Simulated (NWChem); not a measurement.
System: C$_{2}$H$_{8}$BFO; SMILES of its parts FB.O(C)C

```xyz
13

B      0.8035    -0.9990     0.2468
H      0.8557    -0.8140     1.4439
H      1.8248    -0.8987    -0.3889
F     -0.0705    -1.9779    -0.1583
C      0.7452     1.6412    -0.0083
O     -0.0040     0.4494    -0.2823
C     -1.3783     0.5271     0.1357
H      0.7833     1.8296     1.0709
H      1.7499     1.4685    -0.3933
H      0.2767     2.4829    -0.5267
H     -1.8728     1.3283    -0.4214
H     -1.4349     0.7154     1.2144
H     -1.8166    -0.4400    -0.1011
```
Atoms are numbered in this order, from 1.

Level: B3LYP/6-31G* (spherical d) (NWChem), optimised geometry, unscaled harmonic frequencies. 

```tsv
frequency (cm⁻¹)	IR intensity (km/mol)
89	1.7
175	0.0
200	0.1
224	2.4
271	1.6
298	20.6
430	1.8
475	125.2
888	39.4
907	93.1
1030	33.8
1082	6.7
1094	88.2
1171	3.4
1175	132.2
1203	64.6
1223	11.7
1286	7.3
1317	155.6
1470	1.2
1501	5.3
1509	12.0
1520	4.2
1527	11.7
1535	17.5
2501	142.6
2563	250.2
3055	20.5
3062	33.9
3134	50.2
3135	0.6
3193	5.5
3215	1.1
```

```json
{
  "zero_point_energy": "67.8 kcal/mol",
  "thermal correction to the enthalpy at 298.15 K (with zero-point energy)": "72.8 kcal/mol",
  "heat capacity Cv": "23.0 cal/(mol K)",
  "entropy at 298.15 K and 1 atm (symmetry number 1)": "80.3 cal/(mol K)",
  "dipole_moment": "4.76 D"
}
```

Rigid rotor and harmonic oscillator; modes under 100 cm⁻¹ make the entropy uncertain.
